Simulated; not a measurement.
Species: the protactinium ion Pa+. Configuration: [Rn] 5f2 7s2.

Method: Dirac Kohn-Sham, BP86, spin-unpolarised, spherical densities, point nucleus; open shells are shared between the two j in proportion to 2j + 1; computed with a radial shooting solver on a logarithmic mesh with Libxc functionals.

Energy parts (hartree):
total: -27304.5864
kinetic: 33313.6212
electron-nucleus: -70327.6006
Hartree: 10181.1073
exchange-correlation: -471.7143

Orbitals (lengths in bohr, moments of r in powers of bohr):
orbital      occ.  eigenvalue (hartree)      <r^2>       <r^4>   <1/r>
1s1/2           2             -4145.799  0.0002695   2.070e-07   120.7
2s1/2           2             -771.2110   0.003980  0.00002827   30.42
2p1/2           2             -743.2373   0.002750  0.00001624   30.30
2p3/2           4             -609.8818   0.003917  0.00003016   22.50
3s1/2           2             -194.1076    0.02574    0.001007   11.07
3p1/2           2             -181.4317    0.02317   0.0008567   10.96
3p3/2           4             -150.7956    0.02931    0.001345   8.903
3d3/2           4             -130.7081    0.02203   0.0008546   8.806
3d5/2           6             -124.4613    0.02367   0.0009730   8.386
4s1/2           2             -49.27656     0.1198     0.02059   4.739
4p1/2           2             -43.59195     0.1198     0.02106   4.624
4p3/2           4             -35.65135     0.1476     0.03182   3.916
4d3/2           4             -26.59374     0.1476     0.03371   3.735
4d5/2           6             -25.13016     0.1566     0.03782   3.587
4f5/2           6             -13.24183     0.1518     0.04149   3.315
4f7/2           8             -12.86457     0.1563     0.04389   3.260
5s1/2           2             -11.04893     0.5208      0.3810   2.091
5p1/2           2              -8.86707     0.5687      0.4627   1.977
5p3/2           4              -7.01925     0.7022      0.7063   1.716
5d3/2           4              -3.83638     0.9033       1.238   1.491
5d5/2           6              -3.56426     0.9621       1.407   1.436
5f5/2    0.857143              -0.36376      2.946       20.04  0.8775
5f7/2     1.14286              -0.33733      3.148       23.31  0.8529
6s1/2           2              -1.94144      2.543       9.271  0.8809
6p1/2           2              -1.31665      3.205       15.20  0.7784
6p3/2           4              -1.01281      4.144       25.64  0.6716
7s1/2           2              -0.36416      15.65       353.5  0.3358

The highest occupied level is 5f7/2 at -9.179 eV. For comparison, the ionisation energy in NIST's Atomic Spectra Database is 11.9 eV (semi-empirical). In exact Kohn-Sham theory the highest level is minus the ionisation energy, but local and semilocal functionals leave it too shallow, through self-interaction and a potential that decays too fast; potentials with the right tail come closer. The density falls to 0.001 e/bohr^3 at r = 5.03 bohr. Summed over all electrons, <r^2> = 85.11 bohr^2, which gives a Langevin (diamagnetic) susceptibility term of -67.4 x 10^-6 cm^3/mol.

Beside tabulated values, note that spin-unpolarised runs miss the spin-polarisation part of the exchange energy of open shells.

Run time: the run behind this took 0.22 s of wall time on one thread (processor not recorded).
